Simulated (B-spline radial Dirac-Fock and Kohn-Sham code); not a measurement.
Compton profile of Rn³⁺

System: radon as Rn³⁺ in the configuration 1s2 2s2 2p6 3s2 3p6 3d10 4s2 4p6 4d10 4f14 5s2 5p6 5d10 6s2 6p3.

The run's input, task.json:

```json
{"items": [{
  "Z": 86,
  "q": 3,
  "cfg": [[1, 0, 2], [2, 0, 2], [2, 1, 6], [3, 0, 2], [3, 1, 6], [3, 2, 10], [4, 0, 2], [4, 1, 6], [4, 2, 10], [4, 3, 14], [5, 0, 2], [5, 1, 6], [5, 2, 10], [6, 0, 2], [6, 1, 3]],
  "A": 222,
  "rrms": 5.6915,
  "do": ["scatter"],
  "s": [0.0, 0.07, 0.09, 0.1, 0.12, 0.14, 0.17, 0.2, 0.23, 0.28, 0.33, 0.39, 0.45, 0.54, 0.63, 0.74, 0.88, 1.04, 1.22, 1.44, 1.7, 2.0, 2.36],
  "pz": [0, 0.1, 0.2, 0.3, 0.4, 0.5, 0.6, 0.8, 1.0, 1.2, 1.4, 1.6, 1.8, 2.0, 2.5, 3.0, 4.0, 5.0, 7.0, 10.0, 15.0, 20.0, 30.0, 40.0, 60.0, 100.0],
  "hv_scatter": [2000, 8047.8, 10000, 20000, 30000, 100000, 200000, 500000]
}]}
```

Launch: `python xray_run.py task.json out`

Model: the impulse approximation on Dirac-Fock orbitals of the configuration average with a finite nucleus. Program: a B-spline atomic structure program. pz is in atomic units of momentum; subshell profiles are per electron, for a selection of subshells; open shells are spread over both j values by their weights.

```
 pz   J total   J 4d5/2   J 5s1/2   J 5p3/2   J 6p3/2
  0     9.495    0.0678     0.283     0.205     0.522
0.1     9.460    0.0678     0.282     0.205     0.522
0.2     9.354    0.0678     0.279     0.205     0.519
0.3     9.178    0.0678     0.273     0.205     0.510
0.4     8.935    0.0678     0.265     0.205     0.489
0.5     8.637    0.0678     0.255     0.204     0.454
0.6     8.301    0.0678     0.243     0.203     0.405
0.8     7.601    0.0678     0.216     0.199     0.284
  1     6.983    0.0678     0.186     0.191     0.169
1.2     6.500    0.0678     0.156     0.180    0.0885
1.4     6.124    0.0678     0.126     0.165    0.0456
1.6     5.796    0.0677     0.100     0.148    0.0284
1.8     5.475    0.0677    0.0784     0.129    0.0239
  2     5.145    0.0675    0.0609     0.109    0.0235
2.5     4.325    0.0670    0.0353    0.0649    0.0202
  3     3.644    0.0658    0.0276    0.0347    0.0123
  4     2.837    0.0606    0.0261    0.0137   0.00299
  5     2.406    0.0515    0.0190    0.0125   0.00182
  7     1.705    0.0289   0.00492   0.00710   0.00121
 10    0.9806   0.00765   0.00301   0.00138  0.000217
 15    0.4835   0.00247  0.000791  0.000948  0.000141
 20    0.2741   0.00215  0.000286  0.000283  4.26e-05
 30    0.1083  0.000647  0.000156  7.72e-05  1.11e-05
 40   0.05132  0.000146  3.08e-05  5.92e-05  8.59e-06
 60   0.01665  9.69e-06  8.77e-06  1.44e-05  2.09e-06
100  0.003742    < 1e-6  4.22e-06    < 1e-6    < 1e-6
```

J(0) = 9.495. The 6s1/2 subshell gives the largest part, 15 %.

Mean momentum ⟨p⟩ by subshell (a.u.): 1s1/2 98.3, 2s1/2 35.0, 2p1/2 45.7, 2p3/2 38.2, 3s1/2 17.5, 3p1/2 20.9, 3p3/2 18.6, 3d3/2 22.4, 3d5/2 21.7, 4s1/2 9.24, 4p1/2 10.4, 4p3/2 9.46, 4d3/2 10.6, 4d5/2 10.3, 4f5/2 11.0, 4f7/2 10.9, 5s1/2 4.31, 5p1/2 4.60, 5p3/2 4.16, 5d3/2 4.08, 5d5/2 3.93, 6s1/2 1.72, 6p1/2 1.74, 6p3/2 1.56.

Values without a named source are computed, but for edge energies of neutral atoms, which are taken from tables.
